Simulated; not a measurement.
Results of a calculation; reference values are marked as such.
All-electron atom: Am+ in [Rn] 5f7 7s1 (the NIST ground configuration).

Level of theory: scalar-relativistic Kohn-Sham, LDA (Slater exchange, Perdew-Wang correlation), spin-polarised, spherical densities, point nucleus; open shells are filled with parallel spins first (spin-orbit coupling, left out, can overturn this in heavy ions) (a radial shooting solver on a logarithmic mesh with Libxc functionals).

Energy parts (Ry):
total: -60750.9595
kinetic: 72582.5244
electron-nucleus: -154838.1096
Hartree: 22476.3200
exchange-correlation: -971.6943

Orbitals (lengths in bohr, moments of r in powers of bohr; r(max) is where P^2 peaks):
orbital  occ.  eigenvalue (Ry)      <r>      <r^2>    r(max)
1s up       1        -9229.564  0.01299  0.0002383  0.007647
1s down     1        -9229.563  0.01299  0.0002383  0.007647
2s up       1        -1747.468  0.05455   0.003547   0.04591
2s down     1        -1747.465  0.05455   0.003547   0.04591
2p up       3        -1433.915  0.05133   0.003233   0.03963
2p down     3        -1433.912  0.05133   0.003233   0.03963
3s up       1        -445.9877   0.1409    0.02274    0.1303
3s down     1        -445.9361   0.1409    0.02274    0.1302
3p up       3        -359.7075   0.1459    0.02473    0.1339
3p down     3        -359.6539   0.1459    0.02473    0.1339
3d up       5        -288.8284   0.1329    0.02064    0.1096
3d down     5        -288.7851   0.1329    0.02064    0.1096
4s up       1        -115.9566   0.3040     0.1043    0.2895
4s down     1        -115.9178   0.3040     0.1043    0.2895
4p up       3        -87.82906   0.3291     0.1229    0.3112
4p down     3        -87.79309   0.3291     0.1229    0.3112
4d up       5        -60.92116   0.3408     0.1335    0.3139
4d down     5        -60.88169   0.3407     0.1335    0.3140
4f up       7        -32.84900   0.3340     0.1302    0.2705
4f down     7        -32.79395   0.3338     0.1300    0.2706
5s up       1        -26.46279   0.6260     0.4380    0.5962
5s down     1        -26.28982   0.6246     0.4360    0.5954
5p up       3        -17.62107   0.7074     0.5616    0.6649
5p down     3        -17.40247   0.7054     0.5585    0.6636
5d up       5         -8.70949   0.8258     0.7746    0.7481
5d down     5         -8.44896   0.8233     0.7704    0.7457
5f up       7         -0.74525    1.328      2.216    0.9599
5f down     0         -0.48849    1.404      2.565    0.9591
6s up       1         -4.30819    1.380      2.130     1.261
6s down     1         -4.04909    1.392      2.169     1.265
6p up       3         -2.22874    1.732      3.385     1.523
6p down     3         -2.02606    1.762      3.508     1.538
7s up       1         -0.71529    3.625      14.69     3.200
7s down     0         -0.62341    3.774      16.00     3.283

The highest occupied level is 7s up at -9.732 eV. Spin moment in Bohr magnetons: 8.

Cost: the run behind this took 0.49 s on one thread (processor not recorded).
